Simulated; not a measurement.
Q: Species: Bk LXXV. Configuration: [Ar] 3d5. All-electron calculation, scalar-relativistic Kohn-Sham, LDA (Slater exchange, VWN5 correlation), spin-polarised, spherical densities, finite nucleus; open shells are filled with parallel spins first (spin-orbit coupling, left out, can overturn this in heavy ions); Fermi nuclear charge, rms radius 5.82 fm (estimated from 0.836 A^(1/3) + 0.57 fm). Program: a radial shooting solver on a logarithmic mesh with Libxc functionals. Some entries of the table are withheld. Estimate them.

orbital,occ.,eigenvalue (eV),<1/r> (bohr^-1)
1s up,1,-137849.4,135.1
1s down,1,-137848.3,135.2
2s up,1,-30952.80,32.04
2s down,1,-30920.61,32.07
2p up,3,-26307.45,25.97
2p down,3,-26278.72,25.99
3s up,1,-11707.97,(1)
3s down,1,-11667.05,(2)
3p up,3,(3),10.57
3p down,3,(4),10.55
3d up,5,-9476.332,9.746
3d down,0,-9428.257,9.731

A: 
(1) 3s up <1/r> (bohr^-1): 12.26
(2) 3s down <1/r> (bohr^-1): 12.23
(3) 3p up eigenvalue (eV): -10398.02
(4) 3p down eigenvalue (eV): -10358.83

The calculation behind this took 0.13 s of wall time on one thread (processor not recorded).
